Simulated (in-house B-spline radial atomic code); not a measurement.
Configurations of the actinium ion Ac⁷⁺, with energies counted from [Xe] 4f14 5d10 6s2 (6p1/2)2. All numbers are computed (Dirac-Hartree-Fock, average of each configuration as written; Fermi nucleus of rms radius 5.66974 fm) with a B-spline radial code for spherical atoms, not measured. Energies include first-order Breit, QED and recoil terms.

Occupations are held fixed; configurations that lie above the ionisation limit could autoionise.

| configuration | E - E(ref) (eV) | highest orbital | its <r> (bohr) |
| --- | --- | --- | --- |
| [Xe] 4f14 5d10 6s2 (6p1/2)1 8s1 | 62.741 | 8s1/2 | 4.493 |
| [Xe] 4f14 (5d3/2)4 (5d5/2)5 6s2 (6p1/2)1 (6p3/2)1 8s1 | 135.95 | 8s1/2 | 4.453 |
| [Xe] (4f5/2)6 (4f7/2)7 5d10 6s2 (6p1/2)1 (6p3/2)1 (8d3/2)1 | 378.84 | 8d3/2 | 5.744 |
| [Xe] (4f5/2)6 (4f7/2)7 5d10 6s2 (6p1/2)2 (9g7/2)1 | 385.61 | 9g7/2 | 13.22 |
| [Xe] (4f5/2)6 (4f7/2)7 5d10 6s2 (6p3/2)2 9s1 | 390.63 | 9s1/2 | 6.441 |
| [Kr] (4d3/2)4 (4d5/2)5 4f14 5s2 5p6 5d10 6s2 (6p1/2)2 (6p3/2)1 | 639.85 | 6p3/2 | 1.758 |
| [Kr] (4d3/2)3 (4d5/2)6 4f14 5s2 5p6 5d10 6s2 (6p1/2)1 (6p3/2)1 (7g9/2)1 | 760.12 | 7g9/2 | 7.38 |

Q: Order these further configurations by energy, lowest first.
A. [Xe] 4f14 5d10 6s1 (6p1/2)1 (6p3/2)1 (6d3/2)1
B. [Xe] 4f14 5d10 6s1 (6p1/2)1 (6p3/2)1 (8g7/2)1
C. [Xe] 4f14 5d10 6s1 (6p1/2)1 (6p3/2)1 (10f5/2)1
D. [Xe] 4f14 5d10 (5g9/2)1 6s1 (6p1/2)2
E. [Xe] 4f14 5d10 6s1 (6p1/2)1 (6p3/2)2

A: E (34.626 eV), A (58.247 eV), D (81.663 eV), B (111.84 eV), C (114.13 eV).

Q: How far above the reference does [Xe] (4f5/2)6 (4f7/2)7 5d10 6s2 (6p1/2)1 (6p3/2)1 (9f5/2)1 lie?

A: 390.55 eV; its least bound orbital is 9f5/2 with <r> = 9.904 bohr.

Q: How far above the reference does [Xe] 4f14 5d10 6s2 (6p1/2)1 (6p3/2)1 lie?

A: 8.0897 eV; its least bound orbital is 6p3/2 with <r> = 1.799 bohr.

Run times: 15 timed runs behind this took 1.4 to 1.9 s of wall time each (median 1.7 s), on one thread (processor not recorded).
